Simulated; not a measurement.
Results of a calculation; reference values are marked as such.
Problem. Ra, 88 electrons, occupied as [Rn] 7s2. Code: a radial shooting solver on a logarithmic mesh with Libxc functionals. Model: scalar-relativistic Kohn-Sham, r2SCAN, spin-polarised, spherical densities, finite nucleus; meta-GGA in the generalised Kohn-Sham scheme; Fermi nuclear charge, rms radius 5.7211 fm. Some entries of the table are withheld. Estimate them.

| orbital | occ. | eigenvalue (hartree) | <1/r> (bohr^-1) |
|---|---|---|---|
| 1s | 2 | -3830.825 | 113.5 |
| 2s | 2 | -705.3124 | 26.74 |
| 2p | 6 | -594.4462 | 22.83 |
| 3s | 2 | -175.4709 | 9.898 |
| 3p | 6 | -144.2027 | 8.782 |
| 3d | 10 | -115.0790 | 8.179 |
| 4s | 2 | -43.35592 | (1) |
| 4p | 6 | -33.08499 | 3.819 |
| 4d | 10 | -22.03976 | 3.444 |
| 4f | 14 | -10.12293 | 3.085 |
| 5s | 2 | (2) | (3) |
| 5p | 6 | (4) | 1.630 |
| 5d | 10 | -2.60257 | 1.322 |
| 6s | 2 | -1.32292 | 0.7749 |
| 6p | 6 | -0.63408 | 0.6128 |
| 7s | 2 | -0.12220 | 0.2583 |
| 6d | 0 | -0.04201 | 0.3084 |
| 7p | 0 | -0.03152 | 0.1915 |

Solution. 
(1) 4s <1/r> (bohr^-1): 4.292
(2) 5s eigenvalue (hartree): -9.05793
(3) 5s <1/r> (bohr^-1): 1.882
(4) 5p eigenvalue (hartree): -5.99608

The run behind this needed 0.39 s of wall time on one thread of Arm Neoverse N1. The host was shared with other jobs.
